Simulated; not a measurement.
Reaction (substitution at a C–C bond): `BCC(F)Cl` + HCl → `FC(Cl)Cl` + `BC`

Calculated with an electronic-structure code (gas phase, PBE0-D4/def2-TZVP geometries, no zero-point term in ΔE). CCSD(T)/CBS is the MP2 limit (def2-TZVPP, def2-QZVPP) plus CCSD(T) − MP2 in def2-TZVPP, frozen cores. This one scheme is used for every species. DFT in def2-TZVPP. B3LYP here is the variant with VWN-RPA as its local correlation; programs differ in this. Each species was taken in one conformer, which may not be the lowest.

| level | ΔE (kJ/mol) | difference from CCSD(T)/CBS |
| --- | --- | --- |
| PBE0-D4 | 41.7 | -6.1 |
| ωB97X-V | 44.3 | -3.5 |
| r2SCAN | 38.5 | -9.3 |
| PBE0 | 39.7 | -8.1 |
| B3LYP | 37.5 | -10.3 |
| HF/def2-TZVPP | 51.1 | 3.3 |
| MP2/def2-TZVPP | 48.1 | 0.3 |
| SCS-MP2/def2-TZVPP | 47.3 | -0.5 |
| CCSD(T)/def2-TZVPP | 49.8 | 2.0 |
| SCS-MP2/def2-QZVPP | 46.5 | -1.3 |
| CCSD(T)/CBS | 47.8 | 0 |

Largest T1 diagnostic among the species: 0.011.

From PBE to PBE0 (25 % exact exchange), in def2-TZVPP and without D4, ΔE moves by +7.3 kJ/mol. The D4 term adds +3.2 kJ/mol with B3LYP and +2.1 kJ/mol with PBE0; it sums over pairs of atoms, weighted by their polarisabilities, and B3LYP, whose exchange is more repulsive, gets the larger term.

CCSD(T)/CBS has its own doubt, a few kJ/mol and more with outer-core shells, so smaller differences from it don't rank the levels.

Wall-clock times of runs on species here (2 to 10 atoms): PBE0-D4/def2-TZVPP single point (4 runs), 0.2 to 2.5 s each on 2 to 4 threads; PBE0-D4/def2-TZVP vibrational analysis (3 runs), 1.5 to 38 s each on 2 threads. The processor was Arm Neoverse V1 (where recorded). Some hosts were shared, so the times are rough. The program was a development build.
